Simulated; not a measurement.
The gradient vanishes at this geometry of BH5.

```xyz
6

B      0.0000     0.0000     0.0000
H      1.1995     0.0000     0.0000
H      0.3705     1.1408     0.0000
H     -0.9703     0.7052     0.0000
H     -0.9703    -0.7052     0.0000
H      0.3705    -1.1408     0.0000
```
Charge 0, spin multiplicity 1.

**Question.** Minimum or saddle, according to frozen-core CCSD(T)/6-31G, restricted as run?

**Answer.** Saddle of order 3, 1250i, 1250i, 1225i cm⁻¹. Harmonic wavenumbers (cm⁻¹): 1250i, 1250i, 1225i, 459, 466, 2348, 2699, 2699, 2816, 2816, 9312, 9325. The last two, far above even the stretch of H2, are not physical vibrations but an artefact, probably of the restricted reference at this geometry; the count of imaginary modes is therefore uncertain, though the point is certainly not a minimum. The lowest imaginary mode moves mainly H4, H5, H6, H3. Stepping along it and relaxing lowers the energy by 205.9 kcal/mol: it ends as a complex of BH3 + H2 (closest contact B1···H4 2.9 Å), SMILES B.[H][H], and the point group is then Cs (very flat minimum (lowest mode 13 cm⁻¹; its symmetry is not resolved)). At the first point: The log notes that the restricted HF determinant, a minimum among restricted ones, is lowered by spin polarisation, as is common in HF with low-lying triplets, stretched bonds or diradicals. At the end point: Distances between the pieces and their soft modes are only loosely converged.
